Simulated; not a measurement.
**Abstraction of F: CHF3 + CH2Br → CHF2 + CH2BrF**

Species: CHF3 (trifluoromethane) `FC(F)F`, singlet; CH2Br `[CH2]Br`, doublet; CHF2 `F[CH]F`, doublet; CH2BrF `FCBr`, singlet. A radical takes F: the energy is the difference in strength between two C–F bonds in different surroundings.

Shapes, held fixed at every level: PBE0-D4/def2-TZVP. Programs: an electronic-structure code. The zero-point and thermal change to 298 K, harmonic and unscaled (PBE0-D4/def2-TZVP), is +4.4 kJ/mol.

```
              level                    kind  ΔH(298 K) (kJ/mol)  less CCSD(T)/def2-TZVPP
        HF/def2-SVP            Hartree–Fock               +90.7                    +12.0
  PBE-D4/def2-TZVPP                     GGA               +63.4                    -15.3
B3LYP-D4/def2-TZVPP           global hybrid               +65.5                    -13.2
BHLYP-D4/def2-TZVPP           global hybrid               +73.9                     -4.8
 wB97M-V/def2-TZVPP  range-separated hybrid               +74.7                     -4.0
     MP2/def2-TZVPP     perturbation theory               +75.7                     -3.0
 CCSD(T)/def2-TZVPP   coupled cluster or CI               +78.7                      0.0
```

The highest level, CCSD(T)/def2-TZVPP, gives ΔH(298 K) = +78.7 kJ/mol; the levels span +63.4 to +90.7. The column of differences is taken from that level and isn't an error. No measured value is set beside it here. Open shells run unrestricted unless RO is named. Relativity is left out for Br unless named. Correlated rows may include outer-core shells of Br, which these sets cover unevenly.

Run times: 28 timed runs behind this (inputs of 4 to 5 atoms) took 0.5 to 50 s of wall time each (median 2.5 s), on 2 to 4 threads of Arm Neoverse V2 (where recorded). Of these: CCSD(T)/def2-SVP single point (4 runs), 0.5 to 2.5 s each; PBE0-D4/def2-TZVP vibrational analysis (4 runs), 11 to 50 s each. This isn't a like-for-like benchmark. Some hosts were shared, so the times are rough. The program was a development build.
